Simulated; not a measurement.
C8H14Pt, charge +1, doublet, at a GFN2-xTB geometry (such geometries of metal compounds can be far from the true shape) (the multiplicity is a formal guess) (core potentials on Pt). Base run: the program with B3LYP/def2-SV(P).

The program was given this input:
Input:
```yaml
crystal:
  periodic: [false, false, false]
  atoms:
    - {symbol: Pt, position_ang: [0.22678641, 0.12614378, 0.01315738]}
    - {symbol: C, position_ang: [-1.25928380, -1.61338976, 0.44484247]}
    - {symbol: C, position_ang: [-1.26072526, -1.36201003, -0.98669972]}
    - {symbol: C, position_ang: [-1.77516051, -0.08395167, -1.19422429]}
    - {symbol: C, position_ang: [-2.09115487, 0.47757868, 0.08683748]}
    - {symbol: C, position_ang: [-1.78414682, -0.48464469, 1.08584790]}
    - {symbol: H, position_ang: [-1.03086238, -2.56207329, 0.90570929]}
    - {symbol: H, position_ang: [-1.03933133, -2.09680393, -1.74454302]}
    - {symbol: H, position_ang: [-2.01082404, 0.36498451, -2.14564058]}
    - {symbol: H, position_ang: [-2.59787905, 1.41673710, 0.25037397]}
    - {symbol: H, position_ang: [-2.02186196, -0.39990571, 2.13358929]}
    - {symbol: C, position_ang: [1.10496902, 1.14968287, 1.55503629]}
    - {symbol: H, position_ang: [0.99199387, 0.57025820, 2.47381922]}
    - {symbol: H, position_ang: [0.49555513, 2.06090968, 1.62240179]}
    - {symbol: H, position_ang: [2.15114736, 1.42047763, 1.43119934]}
    - {symbol: C, position_ang: [1.28579692, 1.22492097, -1.34903145]}
    - {symbol: H, position_ang: [0.68047238, 2.13444880, -1.46129972]}
    - {symbol: H, position_ang: [1.30052780, 0.68210483, -2.29731169]}
    - {symbol: H, position_ang: [2.30329973, 1.49832142, -1.07810365]}
    - {symbol: C, position_ang: [1.88619646, -1.11716102, 0.10983573]}
    - {symbol: H, position_ang: [1.81643405, -1.76610109, -0.76683042]}
    - {symbol: H, position_ang: [1.78697877, -1.70148338, 1.02704082]}
    - {symbol: H, position_ang: [2.84606283, -0.60724141, 0.10865281]}
basis:
  gaussian:
    orbitals: def2-SV_P_.json
hamiltonian:
  xc: b3lyp
total_charge: 1
magnetization: {spin_polarized: true, initial_magnetization: 1}
```
The basis file holds def2-SV(P) in the JSON format of the Basis Set Exchange.

Each row names what was changed in the base input (with any setting that the change needs).

| change | ΔE vs base (mEh) |
|---|---|
| base | 0.000 |
| point_charge = charge:0.5 position_ang:-1.5817, -3.6787, -4.5298 | 44.912 |
| lower_state_search = light | 0.000 |
| lower_state_search = full | 0.000 |
| final_grid = 14, 28, 59 | 0.000 |
| point_charge = charge:-1.0 position_ang:1.4183, -3.4358, 4.8403 | -87.582 |
| forces = on | 0.000 |
| final_grid = 4, 8, 17 | 0.600 |
| fitting.mean_field = def2-universal-JKFIT | -0.070 |
| point_charge = charge:1.0 position_ang:5.5987, -0.7981, 2.4062 | 77.844 |
